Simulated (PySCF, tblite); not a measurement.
Isomers of C5H12S2Si, one GFN2-xTB conformer each. Single-point energies are computed at PBE0/pcSseg-1 (PySCF, gas phase, no added dispersion term), electronic only.

| SMILES | GFN2-xTB relative energy (kcal/mol) |
| --- | --- |
| CCS[C@@H]1C[Si@@H]1SC | 66.2 |
| CS[C@@H]1CC[Si@H]1SC | 47.5 |
| CC(C)S[Si]1(S)CC1 | 46.7 |
| CSC1([SiH2]S)CCC1 | 33.7 |
| C[C@@H]1[SiH2]SCC[C@H]1S | 17.1 |
| C[Si@H](S)SC1(C)CC1 | 22.4 |
| CS[Si@H]1CCCSC1 | 28.4 |
| [SiH3]C[C@@H]1CCSSC1 | 21.8 |
| C[C@@H]1CCCS[SiH2]S1 | 0.0 |
| CS[C@@H]1CC[Si@@H]1SC | 48.3 |

Conformers: `[CH3:1][CH2:2][S:3][C@@H:4]1[CH2:5][Si@@H:6]1[S:7][CH3:8]` with C1–C2–S3–C4 64°, C2–S3–C4–C5 135°, C5–Si6–S7–C8 76°; `[CH3:1][S:2][C@@H:3]1[CH2:4][CH2:5][Si@H:6]1[S:7][CH3:8]` with C1–S2–C3–C4 -75°, C5–Si6–S7–C8 -92°, S2–C3–C4–C5 -130°, C3–C4–C5–Si6 12°, C4–C5–Si6–S7 -122°, S2–C3–Si6–C5 128°; `[CH3:1][CH:2]([CH3:3])[S:4][Si:5]1([SH:6])[CH2:7][CH2:8]1` with C1–C2–S4–Si5 -71°, C2–S4–Si5–S6 -40°, S4–Si5–S6–H -166°; `[CH3:1][S:2][C:3]1([SiH2:4][SH:5])[CH2:6][CH2:7][CH2:8]1` with C1–S2–C3–Si4 62°, S2–C3–Si4–S5 48°, C3–Si4–S5–H -17°, S2–C3–C6–C7 130°, C3–C6–C7–C8 -14°, C6–C7–C8–C3 14°, S2–C3–C8–C7 -128°; `[CH3:1][C@@H:2]1[SiH2:3][S:4][CH2:5][CH2:6][C@H:7]1[SH:8]` with C6–C7–S8–H 64°, C1–C2–Si3–S4 -172°, C2–Si3–S4–C5 44°, Si3–S4–C5–C6 -57°, S4–C5–C6–C7 75°; `[CH3:1][Si@H:2]([SH:3])[S:4][C:5]1([CH3:6])[CH2:7][CH2:8]1` with C1–Si2–S3–H -135°, C1–Si2–S4–C5 -48°, Si2–S4–C5–C6 -66°; `[CH3:1][S:2][Si@H:3]1[CH2:4][CH2:5][CH2:6][S:7][CH2:8]1` with C1–S2–Si3–C4 68°, S2–Si3–C4–C5 167°, Si3–C4–C5–C6 -58°, C4–C5–C6–S7 74°, C5–C6–S7–C8 -73°; `[SiH3:1][CH2:2][C@@H:3]1[CH2:4][CH2:5][S:6][S:7][CH2:8]1` with Si1–C2–C3–C4 -63°, C2–C3–C4–C5 174°, C3–C4–C5–S6 68°, C4–C5–S6–S7 -65°, C5–S6–S7–C8 59°; `[CH3:1][C@@H:2]1[CH2:3][CH2:4][CH2:5][S:6][SiH2:7][S:8]1` with C1–C2–C3–C4 -174°, C2–C3–C4–C5 -63°, C3–C4–C5–S6 69°, C4–C5–S6–Si7 27°; `[CH3:1][S:2][C@@H:3]1[CH2:4][CH2:5][Si@@H:6]1[S:7][CH3:8]` with C1–S2–C3–C4 -69°, C5–Si6–S7–C8 -155°, S2–C3–C4–C5 -135°, C3–C4–C5–Si6 12°, C4–C5–Si6–S7 106°, S2–C3–Si6–C5 130°.

What does PBE0/pcSseg-1 give for the same structures?

```
                  SMILES  PBE0/pcSseg-1 E (Eh)  PBE0/pcSseg-1 (kcal/mol)  GFN2-xTB (kcal/mol)  point group
    C[C@@H]1CCCS[SiH2]S1           -1282.97364                       0.0                  0.0           C1
         CS[Si@H]1CCCSC1           -1282.96106                       7.9                 28.4           C1
     C[Si@H](S)SC1(C)CC1           -1282.95775                      10.0                 22.4           C1
C[C@@H]1[SiH2]SCC[C@H]1S           -1282.95004                      14.8                 17.1           C1
       CC(C)S[Si]1(S)CC1           -1282.94364                      18.8                 46.7           C1
   CS[C@@H]1CC[Si@@H]1SC           -1282.92447                      30.9                 48.3           C1
    CS[C@@H]1CC[Si@H]1SC           -1282.92409                      31.1                 47.5           C1
    [SiH3]C[C@@H]1CCSSC1           -1282.92113                      33.0                 21.8           C1
       CSC1([SiH2]S)CCC1           -1282.91699                      35.5                 33.7           C1
   CCS[C@@H]1C[Si@@H]1SC           -1282.90287                      44.4                 66.2           C1
```

Both levels put the same isomer lowest; measured from each level's own lowest isomer, the values differ by up to 27.9 kcal/mol (CC(C)S[Si]1(S)CC1: 46.7 against 18.8). As drawn, the highest has a three-membered ring and an Si–C bond, which the lowest lacks. Neighbours under 2.5 kcal/mol apart (CS[Si@H]1CCCSC1 and C[Si@H](S)SC1(C)CC1; CS[C@@H]1CC[Si@@H]1SC and CS[C@@H]1CC[Si@H]1SC; CS[C@@H]1CC[Si@H]1SC and [SiH3]C[C@@H]1CCSSC1) can change places with a better method, another conformer or zero-point energy. CS[C@@H]1CC[Si@@H]1SC and CS[C@@H]1CC[Si@H]1SC are stereoisomers, 0.2 kcal/mol apart in the conformers taken.

Which frontier levels, dipoles and rotational constants go with these structures?

```tsv
SMILES	HOMO (eV, PBE0/pcSseg-1)	LUMO (eV)	dipole (D)	A, B, C (MHz)
C[C@@H]1CCCS[SiH2]S1	-6.80	-0.21	2.19	1563, 1094, 810.9
CS[Si@H]1CCCSC1	-6.29	0.36	2.36	2438, 696.9, 584.5
C[Si@H](S)SC1(C)CC1	-6.93	0.03	2.88	2311, 667.5, 620.9
C[C@@H]1[SiH2]SCC[C@H]1S	-6.77	0.27	0.55	1882, 866.7, 627.1
CC(C)S[Si]1(S)CC1	-6.39	-0.24	1.09	1727, 790.3, 669.8
CS[C@@H]1CC[Si@@H]1SC	-6.20	-0.09	2.08	1636, 874.5, 630.9
CS[C@@H]1CC[Si@H]1SC	-6.22	-0.03	1.74	2453, 593.0, 529.4
[SiH3]C[C@@H]1CCSSC1	-6.36	-0.26	2.40	2632, 616.8, 531.5
CSC1([SiH2]S)CCC1	-6.52	0.23	2.74	1424, 1007, 752.6
CCS[C@@H]1C[Si@@H]1SC	-6.03	-0.29	2.24	1805, 743.5, 640.7
```

What happens when harmonic zero-point energies from GFN2-xTB frequencies are added?

```csv
SMILES,ZPE (kcal/mol),electronic (kcal/mol),with ZPE (kcal/mol)
C[C@@H]1CCCS[SiH2]S1,100.0,0.0,0.0
CS[Si@H]1CCCSC1,99.5,7.9,7.4
C[Si@H](S)SC1(C)CC1,96.9,10.0,6.8
C[C@@H]1[SiH2]SCC[C@H]1S,97.6,14.8,12.4
CC(C)S[Si]1(S)CC1,98.8,18.8,17.6
CS[C@@H]1CC[Si@@H]1SC,98.4,30.9,29.2
CS[C@@H]1CC[Si@H]1SC,98.3,31.1,29.4
[SiH3]C[C@@H]1CCSSC1,97.4,33.0,30.3
CSC1([SiH2]S)CCC1,96.2,35.5,31.7
CCS[C@@H]1C[Si@@H]1SC,98.0,44.4,42.4
```

The zero-point energies span 3.8 kcal/mol. The lowest isomer stays, but the order above it changes.

As an exercise, what shares would exp(−E/RT) give at 2000 K from these electronic energies alone (no entropy, no degeneracies)?

RT = 3.974 kcal/mol: C[C@@H]1CCCS[SiH2]S1 79.8 %, CS[Si@H]1CCCSC1 10.9 %, C[Si@H](S)SC1(C)CC1 6.5 %, C[C@@H]1[SiH2]SCC[C@H]1S 1.9 %, CC(C)S[Si]1(S)CC1 0.7 %, CS[C@@H]1CC[Si@@H]1SC under 0.1 %, CS[C@@H]1CC[Si@H]1SC under 0.1 %, [SiH3]C[C@@H]1CCSSC1 under 0.1 %, CSC1([SiH2]S)CCC1 under 0.1 %, CCS[C@@H]1C[Si@@H]1SC under 0.1 %.

Wall times with 20 atoms in the input: PBE0/pcSseg-1 NMR shielding in PySCF (10 runs), 52 s to 1.7 min each. They ran on one thread of Arm Neoverse N1 or Arm Neoverse V1. The times give a sense of scale. The hosts were shared, so the times are rough.
